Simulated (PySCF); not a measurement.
**Ce(CH3)3 at several levels of theory**

Computed with PySCF 2.14.0 (density fitting, no spin-orbit coupling) at the geometry relaxed with r2SCAN:

```xyz
13
Ce(CH3)3 (singlet in the valence; each metal's 4f electrons, 1 of them, lie in its core potential, out of spins and levels)
Ce    0.0000    0.0000   -0.9597
C     2.2700    0.0007    0.0238
H     3.0839    0.2048   -0.7020
H     2.3535    0.7796    0.8082
H     2.5178   -0.9636    0.5108
C    -1.1356    1.9655    0.0238
H    -1.7193    2.5684   -0.7020
H    -1.8519    1.6484    0.8082
H    -0.4244    2.6623    0.5108
C    -1.1343   -1.9662    0.0238
H    -1.3646   -2.7731   -0.7020
H    -0.5016   -2.4280    0.8082
H    -2.0935   -1.6987    0.5108
```

```csv
level,basis,state,HOMO (eV),gap (eV),charge on Ce1 (e),population of f-type functions on Ce1 (polarisation alone where 4f lies in the core),dipole about the centre of mass (D),largest force component (eV/Å)
r2SCAN,"Ce lcecp-1-SVP with ECP47, C def2-SVP, H def2-SVP",singlet,-5.12,3.36,1.13,0.03,4.78,0.02
B3LYP,the same,singlet,-5.85,3.99,1.08,0.03,4.83,0.17
r2SCAN,"Ce lcecp-1-TZVP with ECP47, C def2-TZVP, H def2-TZVP",singlet,-5.21,3.39,1.53,0.04,5.04,0.30
```

In the lcecp rows the 4f levels are missing from HOMO and gap, and the state counts the valence alone.

Charges are Mulliken's, which hang on the basis. The relaxation used the grid (50, 194), these runs (75, 302) or, all-electron (x2c bases, spin-free X2C Hamiltonian), (99, 590).

A further run in the first row's basis gives HOMO (eV) -4.73, gap (eV) 2.56, charge on Ce1 (e) 0.92, population of f-type functions on Ce1 (polarisation alone where 4f lies in the core) 0.03, dipole about the centre of mass (D) 4.38, largest force component (eV/Å) 0.42. Which level was it?
A. PBE
B. BLYP
C. CAM-B3LYP

B. The others give HOMO -7.38 eV (CAM-B3LYP); -4.90 eV (PBE).

In the first row's basis the gap widens with exact exchange: 2.6 to 3.4 eV for BLYP, PBE, r2SCAN (none); 4.0 eV for B3LYP (a fixed share); 6.4 eV for CAM-B3LYP (rising or full at long range).

No frequency check is given that shows the relaxed geometry to be a minimum. An lcecp potential fixes the number of 4f electrons, so in runs with it no electron can move into or out of that shell.

Timing: 6 timed runs behind this (inputs of 13 atoms) took 4.9 to 37 s of wall time each (median 6.2 s), on 2 threads of AMD EPYC 9R45 (Zen 5). The hosts were shared with other jobs.
